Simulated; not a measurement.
A set of 12 reactions (group exchange), with CCSD(T)/CBS values in kJ/mol:

```json
{"reaction": "`CBC(Cl)=C=S` + `CBF` → `CBB(C)F` + `S=C=CCl`", "ΔE": "102.4"}
{"reaction": "`OP[SiH3]` + `O[SiH3]` → `O[SiH2]PO` + SiH₄", "ΔE": "-5.5"}
{"reaction": "`[CH3][Zn][SiH2]Cl` + `C#COC` → `C#COCC` + `Cl[SiH2][ZnH]`", "ΔE": "19.6"}
{"reaction": "`FCO[SiH2]F` + `N[BH][GeH3]` → `N[B]([GeH3])CF` + `O[SiH2]F`", "ΔE": "-49.0"}
{"reaction": "`OB[SiH2][AlH2]` + `CC1=CN1` → `CC1=[C]([AlH2])N1` + `OB[SiH3]`", "ΔE": "-49.8"}
{"reaction": "`[SiH3][GeH2][SH]` + `[GeH3][SiH2][GeH3]` → `[SiH3][GeH2][GeH2][SiH2][GeH3]` + H₂S", "ΔE": "-5.6"}
{"reaction": "`COC(=O)CC#N` + CH₃OH → `COC(=O)CCO` + `C#N`", "ΔE": "-12.3"}
{"reaction": "`[SeH]C1C[SiH2]1` + `[InH3]` → `[InH2][CH]1C[SiH2]1` + H₂Se", "ΔE": "-49.1"}
{"reaction": "`C/C=[C](/F)[ZnH]` + `CCCl` → `C[CH](Cl)[ZnH]` + `C/C=C\\F`", "ΔE": "14.4"}
{"reaction": "`[CH3][SnH]([F])[SiH2]F` + `CC(O)(F)S` → `CC(O)(F)[SiH2]F` + `[CH3][SnH]([F])[SH]`", "ΔE": "-75.1"}
{"reaction": "`C[O][Ga]([NH2])[F]` + `FC1BN1` → `[NH2][Ga]([F])[C]1(F)BN1` + CH₃OH", "ΔE": "57.6"}
{"reaction": "`[F][Ge]([F])([SH])[Cl]` + `N=C(N)[SiH3]` → `[F][Ge]([SiH3])([SH])[Cl]` + `N=C(N)F`", "ΔE": "49.2"}
```

Computed with an electronic-structure code on PBE0-D4/def2-TZVP structures; ΔE is electronic, products minus reactants. CCSD(T)/CBS adds triple-zeta CCSD(T) − MP2 to the extrapolated MP2 energy (def2 sets, frozen cores). This one scheme is used for every species. Double bonds are as drawn, so ΔE can hold a change between cis and trans. Functionals use def2-TZVPP. B3LYP here is the variant with VWN-RPA as its local correlation; programs differ in this. Elements past krypton have def2 core potentials. For Ga, Ge, In, Se, Sn outer-core shells are correlated without core-valence functions, which leaves a few kJ/mol of doubt a bond. Scalar relativity is left out up to krypton. Each species was taken in one conformer, which may not be the lowest.

Give the mean, mean absolute and largest difference (level minus CCSD(T)/CBS, kJ/mol) for: PBE-D4, PBE0-D4, B3LYP-D4, ωB97M-V, B2PLYP, PBE, HF/def2-TZVPP, MP2/def2-TZVPP, SCS-MP2/def2-TZVPP, CCSD/def2-TZVPP, HF/def2-QZVPP, MP2/def2-QZVPP, HF/CBS(def2), CCSD/CBS(def2). (An estimate is asked.)

The calculation gave: 
| level | mean | mean absolute | largest |
| --- | --- | --- | --- |
| PBE-D4 | 0.8 | 6.5 | -22.3 |
| PBE0-D4 | 0.8 | 5.9 | -20.8 |
| B3LYP-D4 | 0.9 | 4.8 | 11.6 |
| ωB97M-V | 0.2 | 3.5 | 10.3 |
| B2PLYP | 2.9 | 4.7 | 10.3 |
| PBE | 2.2 | 7.2 | -22.3 |
| HF/def2-TZVPP | 5.3 | 12.1 | 26.1 |
| MP2/def2-TZVPP | 2.1 | 4.1 | 14.4 |
| SCS-MP2/def2-TZVPP | 3.2 | 5.3 | 11.1 |
| CCSD/def2-TZVPP | 1.4 | 3.0 | 8.5 |
| HF/def2-QZVPP | 5.9 | 12.4 | 27.5 |
| MP2/def2-QZVPP | 1.5 | 4.3 | 14.3 |
| HF/CBS(def2) | 5.9 | 12.5 | 27.7 |
| CCSD/CBS(def2) | 0.1 | 1.5 | -5.1 |

The largest T1 diagnostic in the set is 0.015, for `CBC(Cl)=C=S` (customary mark 0.02).

CCSD(T)/CBS is a level of theory with its own doubt, and the functionals carry their triple-zeta basis error, so these figures describe this set and don't rank the functionals.

Wall times of runs on species here (3 to 17 atoms): PBE-D4/def2-TZVPP single point (47 runs), 0.2 to 11 s each on 2 to 4 threads, plus one NVIDIA H100 GPU for 4 of the runs; B3LYP-D4/def2-TZVPP single point (47 runs), 0.25 to 15 s each on 2 to 4 threads, plus one NVIDIA H100 GPU for 4 of the runs; wB97M-V/def2-TZVPP single point (47 runs), 0.7 to 26 s each on 2 to 4 threads, plus one NVIDIA H100 GPU for 4 of the runs; CCSD(T)/def2-QZVPP single point (8 runs), 3.6 to 87 s each on 2 threads, plus one NVIDIA H100 GPU for 2 of the runs; PBE0-D4/def2-TZVP relaxation (47 runs), 0.6 to 75 s each on 2 to 4 threads, plus one NVIDIA H100 GPU for 6 of the runs; PBE0-D4/def2-TZVP vibrational analysis (30 runs), 2.9 s to 4.6 min each on 2 to 4 threads, plus one NVIDIA H100 GPU for 2 of the runs. They ran on various AMD EPYC, Arm Neoverse and Intel Xeon processors (where recorded). Some hosts and some GPUs were shared, and the program was a development build.
